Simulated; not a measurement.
The lutetium ion Lu2+, 69 electrons, occupied as [Xe] 4f14 6s0.5 7s0.5 (fractional occupations, a model configuration). Method: Dirac Kohn-Sham, BLYP, spin-unpolarised, spherical densities, finite nucleus; Fermi nuclear charge, rms radius 5.37 fm; computed with a radial shooting solver on a logarithmic mesh with Libxc functionals.

Normalised radial functions P(r) = r R(r) (large component), r in bohr:

```
   r/bohr * 4f7/2, o 6p3/2 (the largest magnitude, 1.17, reaches the edge; | marks zero, & curves that meet)
 0.001587                             &
 0.002203                             &
 0.003034                             &
 0.004212                             &
 0.005801                             &
 0.008052                             &
  0.01109                             *o
  0.01539                             *o
   0.0212                             *o
  0.02919                             * o
  0.04053                             * o
  0.05581                             |*o
  0.07748                             |&
   0.1067                            o|   *
   0.1481                          o  |       *
    0.204                           o |             *
   0.2831                             | o                  *
   0.3899                             |   o                      *
   0.5413                             | o                        *
   0.7454                         o   |                      *
    1.035                      o      |               *
    1.425                         o   |        *
    1.978                             |   o*
    2.724                             | *         o
    3.782                             |*           o
    5.208                             *        o
     7.23                             *  o
    9.956                             &
    13.82                             &
    19.03                             &
```

4f7/2: eigenvalue -28.003 eV, 0 radial nodes, <r> = 0.726 bohr, 90 % of the charge inside 1.25 bohr. 6p3/2 (empty): eigenvalue -13.096 eV, 4 radial nodes at r = 0.0854, 0.247, 0.609, 1.70 bohr, <r> = 3.80 bohr, 90 % of the charge inside 5.49 bohr.

The calculation behind this took 0.19 s on one thread (processor not recorded).
